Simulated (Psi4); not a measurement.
Intended: C6H4Cl (SMILES Clc1[c]cccc1), doublet, geometry from GFN2-xTB, MP2/STO-3G (Psi4).

The Psi4 input:
```
memory 2 GB

molecule {
0 2
Cl    2.17707795   -0.59186066   -0.07287603
C     0.50023639   -0.17243290   -0.01705588
C    -0.48883787   -1.11094394    0.00575257
C    -1.81874951   -0.82869910    0.04959381
C    -2.19414529    0.51478800    0.07275027
C    -1.21960146    1.49667423    0.05076455
C     0.12400632    1.17097695    0.00612591
H    -2.56464478   -1.60823364    0.06618220
H    -3.24135024    0.77563744    0.10760126
H    -1.50829135    2.53741607    0.06863703
H     0.88650967    1.93463183   -0.01111536
}

set {
  basis sto-3g
  reference uhf
}

energy('mpp2')
print_variables()
```

It wrote (shortened):

```
Traceback (most recent call last):
  File "psi4", line 375, in <module>
  File "<string>", line 32, in <module>
  File "site-packages/psi4/driver/driver.py", line 461, in energy
  File "site-packages/psi4/driver/task_planner.py", line 255, in task_planner
  File "site-packages/psi4/driver/driver_util.py", line 222, in negotiate_derivative_type
  File "site-packages/psi4/driver/driver_util.py", line 358, in highest_analytic_derivative_available

psi4.driver.p4util.exceptions.MissingMethodError: Method=mpp2 is not available for any derivative level. Did you mean? ep2 mp2 omp2 mp3 mp4 mp5 mp6 mp7 mp8 mp9 mp10 mp11 mp12 mp13 mp14 mp15 mp16 mp17 mp18 mp19 mp20 mp21 mp22 mp23 mp24 mp25 mp26 mp27 mp28 mp29 mp30 mp31 mp32 mp33 mp34 mp35 mp36 mp37 mp38 mp39 mp40 mp41 mp42 mp43 mp44 mp45 mp46 mp47 mp48 mp49 mp50 mp51 mp52 mp53 mp54 mp55 mp56 mp57 mp58 mp59 mp60 mp61 mp62 mp63 mp64 mp65 mp66 mp67 mp68 mp69 mp70 mp71 mp72 mp73 mp74 mp75 mp76 mp77 mp78 mp79 mp80 mp81 mp82 mp83 mp84 mp85 mp86 mp87 mp88 mp89 mp90 mp91 mp92 mp93 mp94 mp95 mp96 mp97 mp98 mpwpw ms2 mp2mp2 mp2d

Printing out the relevant lines from the Psithon --> Python processed input file:
    H     0.88650967    1.93463183   -0.01111536
    """)
    core.IO.set_default_namespace("")
    core.set_global_option("BASIS", "sto-3g")
    core.set_global_option("REFERENCE", "uhf")
--> energy('mpp2')
    print_variables()

!----------------------------------------------------------------------------------!
!                                                                                  !
!  Method=mpp2 is not available for any derivative level. Did you mean? ep2 mp2    !
!     omp2 mp3 mp4 mp5 mp6 mp7 mp8 mp9 mp10 mp11 mp12 mp13 mp14 mp15 mp16 mp17     !
!     mp18 mp19 mp20 mp21 mp22 mp23 mp24 mp25 mp26 mp27 mp28 mp29 mp30 mp31 mp32   !
!     mp33 mp34 mp35 mp36 mp37 mp38 mp39 mp40 mp41 mp42 mp43 mp44 mp45 mp46 mp47   !
!     mp48 mp49 mp50 mp51 mp52 mp53 mp54 mp55 mp56 mp57 mp58 mp59 mp60 mp61 mp62   !
!     mp63 mp64 mp65 mp66 mp67 mp68 mp69 mp70 mp71 mp72 mp73 mp74 mp75 mp76 mp77   !
!     mp78 mp79 mp80 mp81 mp82 mp83 mp84 mp85 mp86 mp87 mp88 mp89 mp90 mp91 mp92   !
!     mp93 mp94 mp95 mp96 mp97 mp98 mpwpw ms2 mp2mp2 mp2d                          !
!                                                                                  !
!----------------------------------------------------------------------------------!
```

Find the mistake and give the fix.

The method is misspelt. The program stops before any SCF cycle: `psi4.driver.p4util.exceptions.MissingMethodError: Method=mpp2 is not available for any derivative level. Did you mean? ep2 mp2 omp2 mp3 mp4 mp5 mp6 mp7 mp8 mp9 mp10 mp11 mp12 mp13 mp14 mp15 mp16 mp17 mp18 mp19 mp20 mp21 mp22 mp23 mp24 mp25 mp26 mp27 mp28 mp29 `. Mend: mp2.
```diff
-energy('mpp2')
+energy('mp2')
 print_variables()
```
The mended run converges to -681.56940 Eh.
